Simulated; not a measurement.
Fr VI, configuration [Hg] 6p2.

All-electron calculation, scalar-relativistic Kohn-Sham, PBEsol, spin-polarised, spherical densities, finite nucleus; open shells are filled with parallel spins first (spin-orbit coupling, left out, can overturn this in heavy ions); Fermi nuclear charge, rms radius 5.6951 fm. Program: a radial shooting solver on a logarithmic mesh with Libxc functionals.

Energy parts (eV):
total: -659513.03
kinetic: 758568.58
electron-nucleus: -1651759.97
Hartree: 245104.29
exchange-correlation: -11425.93

Orbitals (lengths in bohr, moments of r in powers of bohr; r(max) is where P^2 peaks):
orbital  occ.  eigenvalue (eV)    r(max)   <1/r>
1s up       1        -101330.4  0.008958   111.3
1s down     1        -101330.3  0.008958   111.3
2s up       1        -18584.48   0.05255   26.20
2s down     1        -18584.44   0.05255   26.20
2p up       3        -15728.36   0.04427   22.50
2p down     3        -15728.31   0.04427   22.50
3s up       1        -4625.357    0.1484   9.694
3s down     1        -4625.312    0.1484   9.694
3p up       3        -3819.972    0.1497   8.637
3p down     3        -3819.921    0.1497   8.637
3d up       5        -3058.274    0.1221   8.064
3d down     5        -3058.228    0.1221   8.064
4s up       1        -1159.776    0.3317   4.207
4s down     1        -1159.704    0.3317   4.207
4p up       3        -895.9907    0.3520   3.747
4p down     3        -895.9131    0.3520   3.747
4d up       5        -609.5725    0.3561   3.380
4d down     5        -609.4865    0.3562   3.381
4f up       7        -298.5866    0.3140   3.020
4f down     7        -298.4937    0.3140   3.020
5s up       1        -275.4292    0.7035   1.844
5s down     1        -275.2322    0.7036   1.844
5p up       3        -197.2508    0.7818   1.592
5p down     3        -197.0406    0.7819   1.593
5d up       5        -110.9529    0.9052   1.282
5d down     5        -110.5307    0.9045   1.287
6s up       1         -78.6808     1.540  0.7863
6s down     1         -76.7987     1.527  0.7946
6p up       2         -59.3257     1.806  0.6597
6p down     0         -57.1421     1.795  0.6615

The highest occupied level is 6p up at -59.326 eV. Spin moment in Bohr magnetons: 2. The density falls to 0.001 e/bohr^3 at r = 3.36 bohr. The spin density at the nucleus is -24.25 e/bohr^3 (1s -1.91, 2s 0.58, 3s 0.56, 4s 0.19, 5s 0.78, 6s -24.45). Summed over all electrons, <r^2> = 38.57 bohr^2, which gives a Langevin (diamagnetic) susceptibility term of -30.5 x 10^-6 cm^3/mol.

Timing: the run behind this took 0.22 s of wall time on one thread (processor not recorded).
